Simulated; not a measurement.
## Reading a saddle point

A first-order saddle point of CH6BFO2, singlet, PBE0-D4/def2-TZVP, with one imaginary mode of 1126i cm⁻¹:

```json
{"atom": "B1", "x (Å)": "-0.3467", "y (Å)": "0.0764", "z (Å)": "-0.4618"}
{"atom": "C2", "x (Å)": "0.4961", "y (Å)": "-0.0332", "z (Å)": "1.0956"}
{"atom": "O3", "x (Å)": "-0.7726", "y (Å)": "-1.1197", "z (Å)": "-0.9897"}
{"atom": "O4", "x (Å)": "-1.1862", "y (Å)": "1.1565", "z (Å)": "-0.4398"}
{"atom": "H5", "x (Å)": "1.0658", "y (Å)": "0.3342", "z (Å)": "-0.0856"}
{"atom": "F6", "x (Å)": "1.1206", "y (Å)": "0.4902", "z (Å)": "-1.2496"}
{"atom": "H7", "x (Å)": "-0.4801", "y (Å)": "-0.1841", "z (Å)": "1.5592"}
{"atom": "H8", "x (Å)": "1.0973", "y (Å)": "-0.9214", "z (Å)": "1.2922"}
{"atom": "H9", "x (Å)": "0.9225", "y (Å)": "0.8421", "z (Å)": "1.5925"}
{"atom": "H10", "x (Å)": "-0.0679", "y (Å)": "-1.7397", "z (Å)": "-1.1810"}
{"atom": "H11", "x (Å)": "-1.8486", "y (Å)": "1.0989", "z (Å)": "-1.1320"}
```

Computed with an electronic-structure code (basis: def2-TZVPP and def2-QZVPP); correlated methods freeze the cores. Extrapolation: Hartree–Fock as exp(−7.88 √X), correlation as X^−2.97.

Which contacts change along the imaginary mode, and what lies on either side? (Judge from chemistry; the calculation decides.)

Computed: The step is CH₅BO₂ ([CH3][B]([OH])[OH]) + HF → BH₂O₂F ([OH][B]([OH])[F]) + CH₄, with the molecules in contact on both sides. Shortening one way: B1–F6, C2–H5; lengthening the same way: B1–C2, H5–F6.
```
 pair  one side (Å)  saddle (Å)  other side (Å)
B1–F6          3.52        1.72            1.33
C2–H5          3.06        1.36            1.09
B1–C2          1.56        1.77            3.44
H5–F6          0.94        1.18            2.88
```

Which side is lower, and how far does the saddle lie above each? (An estimate is asked for; the value comes from the calculation.)

Computed: The side with B1–F6, C2–H5 short is lower by 1.070 eV; the saddle lies 3.037 eV above it and 1.967 eV above the other (CCSD(T) at an estimated basis limit (MP2 extrapolated from triple and quadruple zeta, plus CCSD(T) − MP2 in triple zeta); electronic energies).

The T1 diagnostic stays at or below 0.013. The start structure is not quite a true minimum (one mode of 33i cm⁻¹). The end structure is not quite a true minimum (one mode of 39i cm⁻¹).

Labels in which every atom is bracketed show which atoms are joined, not bond orders.

For scale, one of the runs: CCSD(T)/def2-TZVPP, 239 basis functions, launched by `dft run in.yaml --threads 4 --pin off --events-out ev --progress --plain --max-ram 9574MiB`. Time: 92 s of wall clock on 4 CPU threads of an Intel Xeon Platinum 8259CL; the host was shared. Peak host memory: 5 GiB.
